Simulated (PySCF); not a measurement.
Isomers of CH5BSi. All species are isolated molecules in the gas phase. One relaxed conformer stands for each flexible species; it need not be the lowest. Strings in code marks are SMILES. All members: neutral, multiplicity 1. Level: PBE-D3(BJ)/def2-TZVP // r2SCAN-D4/def2-TZVP (PySCF). Delta-SCF ions had no search for a lower state.  The removal energy is E(N − 1 electrons) − E(N electrons) at the parent's geometry; ε(HOMO) is measured against the vacuum level.

```json
[
 {"species": "`B=[SiH]C`", "−ε(HOMO) (eV)": "4.60", "vertical ionisation energy (Delta-SCF) (eV)": "7.53"},
 {"species": "`CB=[SiH2]`", "−ε(HOMO) (eV)": "4.80", "vertical ionisation energy (Delta-SCF) (eV)": "7.69"},
 {"species": "`C=B[SiH3]`", "−ε(HOMO) (eV)": "5.69", "vertical ionisation energy (Delta-SCF) (eV)": "8.94"},
 {"species": "`B1C[SiH2]1`", "−ε(HOMO) (eV)": "5.94", "vertical ionisation energy (Delta-SCF) (eV)": "9.05"},
 {"species": "`B=C[SiH3]`", "−ε(HOMO) (eV)": "6.00", "vertical ionisation energy (Delta-SCF) (eV)": "withheld"},
 {"species": "`B[SiH]=C` (H–B–Si–C torsion 0°)", "−ε(HOMO) (eV)": "6.05", "vertical ionisation energy (Delta-SCF) (eV)": "8.97"}
]
```

Problem. Fit vertical ionisation energy (Delta-SCF) = a + b·x to the 5 complete rows by least squares, with x = −ε(HOMO) in eV. Give a, b and the rms residual, and predict the withheld value.

Solution. Means of the 5 rows: x̄ = 5.416, ȳ = 8.436 eV. Σ(x − x̄)² = 1.7969 and Σ(x − x̄)(y − ȳ) = 1.9972, so b = 1.111 and a = ȳ − b·x̄ = 2.419 eV. The rms residual is 0.121 eV. At x = 6 the line gives 9.09 eV. The run for `B=C[SiH3]` gave 9.18 eV, so the line is off by 0.09 eV, within twice the rms residual.

Codes: PySCF.
